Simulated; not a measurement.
Input (B3LYP-D3(BJ)/def2-TZVP):

Input:
```yaml
crystal:
  periodic: [false, false, false]
  atoms:
    - {symbol: S, position_ang: [0.32940841, 0.00534944, 0.01084358]}
    - {symbol: H, position_ang: [-0.99565248, 0.00158798, 0.01221866]}
    - {symbol: H, position_ang: [0.18286601, 1.67288108, 0.03454828]}
    - {symbol: H, position_ang: [0.19368614, -1.66714631, -0.00611691]}
    - {symbol: H, position_ang: [0.19689037, -0.01445554, 1.67474346]}
    - {symbol: H, position_ang: [0.18013177, 0.02660240, -1.66305088]}
basis:
  gaussian:
    orbitals: def2-TZVP
hamiltonian:
  xc: b3lyp
  dispersion: d3bj
total_charge: -1
relax: {f_tol: 0.002, max_steps: 150}
```

End of the output:

```
mean field: 0.13 GiB planned
mean field evaluation 16: about -10912.9058 eV, gradient 4.6e-3 eV
mean field -10912.92026007 eV, -401.0424225145 hartree, gradient 9.2e-6 eV, S^2 0.000000; 0 other end points of the search recorded, 0 dependent functions left out
the calculation of the forces begins
reference -10912.92052729 eV, -401.0424323346 hartree; 11, 11 occupied and 56, 56 virtual orbitals, 491 factors
relax step   2: F+E_penalty+E_count = -10913.04069120 eV  Δ(F+E_penalty+E_count) = -1.050e-2 eV  max|allowed force component| = 2.045e-1 eV/Å  Δτ_max = 0.0213 Å  (27 SCF iters, accepted)
these checks for a lower state are left out or cut short: starts, cluster_reference, orbital_swaps, neighbouring_geometries, increment
integrals: 0.01 GiB planned
491 factors; their error is unknown
mean field: 0.13 GiB planned
mean field -10912.92238783 eV, -401.0425007082 hartree, gradient 1.1e-5 eV, S^2 0.000000; 0 other end points of the search recorded, 0 dependent functions left out
the calculation of the forces begins
reference -10912.92265580 eV, -401.0425105559 hartree; 11, 11 occupied and 56, 56 virtual orbitals, 491 factors
relax step   3: F+E_penalty+E_count = -10913.04224394 eV  Δ(F+E_penalty+E_count) = -1.553e-3 eV  max|allowed force component| = 1.108e-1 eV/Å  Δτ_max = 0.0133 Å  (28 SCF iters, accepted)
these checks for a lower state are left out or cut short: starts, cluster_reference, orbital_swaps, neighbouring_geometries, increment
integrals: 0.01 GiB planned
491 factors; their error is unknown
mean field: 0.13 GiB planned
mean field evaluation 32: about -10912.9227 eV, gradient 1.6e-5 eV
mean field -10912.92271769 eV, -401.0425128303 hartree, gradient 1.1e-5 eV, S^2 0.000000; 0 other end points of the search recorded, 0 dependent functions left out
the calculation of the forces begins
reference -10912.92298543 eV, -401.0425226696 hartree; 11, 11 occupied and 56, 56 virtual orbitals, 491 factors
relax step   4: F+E_penalty+E_count = -10913.04266682 eV  Δ(F+E_penalty+E_count) = -4.229e-4 eV  max|allowed force component| = 2.919e-3 eV/Å  Δτ_max = 0.0062 Å  (29 SCF iters, accepted)
these checks for a lower state are left out or cut short: starts, cluster_reference, orbital_swaps, neighbouring_geometries, increment
integrals: 0.01 GiB planned
491 factors; their error is unknown
mean field: 0.13 GiB planned
mean field -10912.92271581 eV, -401.0425127612 hartree, gradient 3.9e-5 eV, S^2 0.000000; 0 other end points of the search recorded, 0 dependent functions left out
the calculation of the forces begins
reference -10912.92298355 eV, -401.0425226005 hartree; 11, 11 occupied and 56, 56 virtual orbitals, 491 factors
relax step   5: F+E_penalty+E_count = -10913.04266755 eV  Δ(F+E_penalty+E_count) = -7.299e-7 eV  max|allowed force component| = 6.908e-4 eV/Å  Δτ_max = 0.0006 Å  (19 SCF iters, accepted)
integrals: 0.01 GiB planned
491 factors; their error is unknown
mean field: 0.13 GiB planned
mean field -10912.92271581 eV, -401.0425127612 hartree, gradient 3.9e-5 eV, S^2 0.000000; 1 other end points of the search recorded, 0 dependent functions left out
the calculation of the forces begins
reference -10912.92298355 eV, -401.0425226005 hartree; 11, 11 occupied and 56, 56 virtual orbitals, 491 factors
Total energy: -10913.04293529 eV, -401.0469307457 hartree
Atom 0 at     0.329342     0.005145     0.009179 Å, force    -0.000676    -0.000021    -0.000014 eV/Å
Atom 1 at    -0.987949     0.000945     0.014884 Å, force     0.000691     0.000020     0.000003 eV/Å
Atom 2 at     0.181367     1.645056     0.029979 Å, force     0.000005     0.000107    -0.000114 eV/Å
Atom 3 at     0.191593    -1.635749    -0.010280 Å, force     0.000020    -0.000071     0.000020 eV/Å
Atom 4 at     0.193712    -0.015312     1.650113 Å, force    -0.000022    -0.000086     0.000105 eV/Å
Atom 5 at     0.179265     0.024734    -1.630689 Å, force    -0.000017     0.000052     0.000000 eV/Å
Dipole moment:    -0.034536    -0.000003     0.000419 e Å
```
